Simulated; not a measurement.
Species: the radium ion Ra76+. Configuration: [Ne] 3s2. All-electron calculation, scalar-relativistic Kohn-Sham, PBE, spin-unpolarised, spherical densities, point nucleus. Program: a radial shooting solver on a logarithmic mesh with Libxc functionals.

Radial electron density D(r) = 4 pi r^2 rho(r):

r (bohr)  D(r) (e/bohr)
0.001816          38.11
0.00229           49.91
0.002888          63.92
0.003642          79.60
0.004593          95.70
0.005793          110.2
0.007306          120.2
0.009213          123.3
0.01162           118.4
0.01465           108.2
0.01848           99.45
0.0233            100.9
0.02939           116.4
0.03706           137.0
0.04674           143.2
0.05895           120.3
0.07434           77.49
0.09375           41.60
0.1182            26.13
0.1491            19.39
0.188             10.40
0.2371            3.018
0.2991           0.4014
0.3771          0.02057
0.4756        0.0003254

D(r) has 2 maxima, at r = 0.00899, 0.0442 bohr, and minima at 0.0203 bohr, inside which lie 1.97 electrons.

Time and hardware: the run behind this took 0.07 s (wall time) on one thread (processor not recorded).
